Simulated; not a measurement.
All-electron atom: W3+ in [Xe] 4f14 5d3 (the NIST ground configuration). Calculated with a radial shooting solver on a logarithmic mesh with Libxc functionals: Dirac Kohn-Sham, SOGGA, spin-unpolarised, spherical densities, finite nucleus; open shells fill j = l - 1/2 first; Fermi nuclear charge, rms radius 5.3658 fm.

Normalised radial functions P(r) = r R(r) (large component), r in bohr:

```
   r/bohr * 4f7/2, o 5d3/2, + 5d5/2 (the largest magnitude, 1.28, reaches the edge; | marks zero, & curves that meet)
0.0006809                             &
0.0009081                             &
 0.001211                             &
 0.001615                             &
 0.002155                             &
 0.002874                             &
 0.003833                             &
 0.005112                             &
 0.006818                             &
 0.009094                             &
  0.01213                             &
  0.01618                             &
  0.02158                             &
  0.02878                             *&
  0.03838                             *&
  0.05119                             |*&
  0.06883                             |* +o
   0.0918                             |  * &
   0.1224                             |    &*
   0.1633                             |  o+     *
   0.2178                            o+                *
   0.2905                       o+    |                      *
   0.3875                     &       |                          *
   0.5168                        &    |                         *
   0.6893                             | +o                  *
   0.9193                             |          +o  *
    1.226                             |        *      +o
    1.635                             |   *            &
    2.181                             |*           &
    2.909                             *      o+
     3.88                             *  &
    5.175                             *&
```

4f7/2: eigenvalue -60.630 eV, 0 radial nodes, <r> = 0.612 bohr, 90 % of the charge inside 1.01 bohr. 5d3/2: eigenvalue -31.334 eV, 2 radial nodes at r = 0.209, 0.624 bohr, <r> = 1.73 bohr, 90 % of the charge inside 2.63 bohr. 5d5/2 (empty): eigenvalue -30.376 eV, 2 radial nodes at r = 0.213, 0.638 bohr, <r> = 1.78 bohr, 90 % of the charge inside 2.70 bohr.

The run behind this needed 0.13 s of wall time on one thread (processor not recorded).
